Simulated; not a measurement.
Task: Name a neutral molecule of C, F, Zn and H with LUMO energy (B3LYP/def2-TZVPP) between -1.40 and -1.10 eV and HOMO energy (PBE0/def2-TZVPP) between -8.55 and -8.25 eV (PBE0-D4/def2-TZVP geometry).

Result: `F[CH2][Zn][F]` (-1.15 eV, -8.40 eV); `C#[C][Zn][F]` (-1.10 eV, -8.49 eV). Other molecules can fit too; these were computed, each in one conformer that needn't be the lowest.

B3LYP here is the variant with VWN-RPA as its local correlation; programs differ in this.

Wall-clock times of runs on species here: PBE0-D4/def2-TZVP vibrational analysis (2 runs), 56 to 67 s each. They ran on 2 threads of Arm Neoverse V1. Shared hosts; development build.
